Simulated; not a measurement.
C6H6N, doublet, at a GFN2-xTB geometry; SVWN5/STO-3G.

Starting point, a job that works:

Input for the program:
Input:
```yaml
crystal:
  periodic: [false, false, false]
  atoms:
    - {symbol: N, position_ang: [2.29860263, -0.10269741, -0.43202811]}
    - {symbol: C, position_ang: [0.94730490, -0.07104129, -0.15047653]}
    - {symbol: C, position_ang: [0.15454108, -1.19702592, -0.15877412]}
    - {symbol: C, position_ang: [-1.18662254, -1.21384003, 0.04392116]}
    - {symbol: C, position_ang: [-1.83247905, 0.00333077, 0.27756657]}
    - {symbol: C, position_ang: [-1.08410192, 1.16547363, 0.29608986]}
    - {symbol: C, position_ang: [0.28195560, 1.14034632, 0.08972417]}
    - {symbol: H, position_ang: [2.75252956, -0.99209279, -0.30019751]}
    - {symbol: H, position_ang: [2.83504755, 0.69160033, -0.12177972]}
    - {symbol: H, position_ang: [-1.75091955, -2.13455025, 0.02770138]}
    - {symbol: H, position_ang: [-2.89960850, 0.02395912, 0.44019263]}
    - {symbol: H, position_ang: [-1.57189258, 2.11263484, 0.47896231]}
    - {symbol: H, position_ang: [0.86103691, 2.05386958, 0.11101112]}
basis:
  gaussian:
    orbitals: STO-3G
hamiltonian:
  xc: {name: SVWN5}
magnetization: {spin_polarized: true, initial_magnetization: 1}
```

It converges to -280.74714 Eh.

Edit:
```diff
 magnetization: {spin_polarized: true, initial_magnetization: 1}
+accuracy: tight
```

Task: Predict the outcome of the edited job.

Result: accuracy has a value that isn't offered. The program stops before any SCF cycle: `Error: YAML parse error: error: line 23 column 1: unknown variant 'tight', expected one of low, medium, high`.

Edit:
```diff
   atoms:
-    - {symbol: N, position_ang: [2.29860263, -0.10269741, -0.43202811]}
+    - {symbol: N, position: [2.29860263, -0.10269741, -0.43202811]}
```

Task: What does the program do after this edit?

Result: position was typed without its unit. The program stops before any SCF cycle: `Error: invalid value for 'crystal.atoms': an atom of a molecule in open space has symbol and position_ang alone`.

Edit:
Input:
```diff
   gaussian:
-    orbitals: STO-3G
+    orbitals_basis: STO-3G
 hamiltonian:
```

Task: What happens when this is run?

Result: A key is misspelt. The program stops before any SCF cycle: `Error: YAML parse error: error: line 19 column 5: unknown field 'orbitals_basis', expected one of orbitals, fitting, final_grid, nuclear_model, ghost_atoms, point_charges, symmetry_tolerance_ang, pivot_positions_ang, initial_orbitals, maximum_overlap, occupati`.
